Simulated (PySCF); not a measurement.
Finite-field polarisability of Al⁺ (aluminium, charge +1)

[Ne] 3s2, closed-shell 1S. Calculation: PySCF 2.14, in aug-cc-pwCVDZ; the non-relativistic Hamiltonian (point nucleus). Frozen: [Ne]. Energy changes in a uniform field (μhartree):

```tsv
axis	F (au)	HF	MP2	CCSD	CCSD(T)
x	0.0028	-103.473	-98.822	-96.764	-96.764
x	0.0056	-413.991	-395.383	-387.134	-387.134
```

Derive α along x at CCSD(T) from the two fields.

With ΔE = −αF²/2 − γF⁴/24, α = −(16 ΔE(F) − ΔE(2F))/(6F²) = 24.68 bohr³.

And the mean polarisability at each level?

HF 26.39, MP2 25.21, CCSD 24.68, CCSD(T) 24.68 bohr³.

A double-zeta set is small for polarisabilities.
